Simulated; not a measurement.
Task: Isoelectronic series with 16 electrons, each ion in its NIST ground configuration. Method: Dirac Kohn-Sham, LDA (Slater exchange, Perdew-Wang correlation), spin-unpolarised, spherical densities, point nucleus; open shells fill j = l - 1/2 first; computed with a radial shooting solver on a logarithmic mesh with Libxc functionals. Total energies (hartree) and orbital eigenvalues (eV):

| ion | configuration | E (hartree) | 3p3/2 | 3p1/2 | 3s1/2 | 2p3/2 |
|---|---|---|---|---|---|---|
| S | [Ne] 3s2 3p4 | -397.83512 | -7.0678 | -7.1538 | -17.2676 | -156.0408 |
| Cr8+ | [Ne] 3s2 3p4 | -1026.11219 | -198.9776 | -200.3940 | -229.5528 | -739.1650 |
| Ge16+ | [Ne] 3s2 3p4 | -1964.18675 | -590.5779 | -597.1282 | -645.8802 | -1765.134 |
| Zr24+ | [Ne] 3s2 3p4 | -3221.02755 | -1178.726 | -1198.398 | -1267.561 | -3229.997 |
| Cd32+ | [Ne] 3s2 3p4 | -4809.73814 | -1964.695 | -2011.612 | -2102.342 | -5135.745 |
| Ba40+ | [Ne] 3s2 3p4 | -6748.0906 | -2950.914 | -3047.798 | -3161.654 | -7486.054 |
| Hf56+ | [Ne] 3s2 3p4 | -11776.2735 | -5537.921 | -5854.691 | -6021.646 | -13541.07 |
| Hg64+ | [Ne] 3s2 3p4 | -14940.1243 | -7147.538 | -7673.158 | -7871.648 | -17258.79 |
| Ra72+ | [Ne] 3s2 3p4 | -18609.9363 | -8975.059 | -9815.197 | -10050.14 | -21446.91 |
| Cm80+ | [Ne] 3s2 3p4 | -22869.6151 | -11026.78 | -12334.39 | -12612.68 | -26113.98 |
| Rf88+ | [Ne] 3s2 3p4 | -27845.9973 | -13309.64 | -15310.65 | -15642.43 | -31268.60 |

Estimate the row of Gd48+ ([Ne] 3s2 3p4).

Result: E (hartree) -9059.7596; 3p3/2 -4140.646; 3p1/2 -4322.052; 3s1/2 -4461.097; 2p3/2 -10285.83.

Timing: 12 timed runs behind this took 0.04 to 0.05 s of wall time each (median 0.04 s), on one thread (processor not recorded).
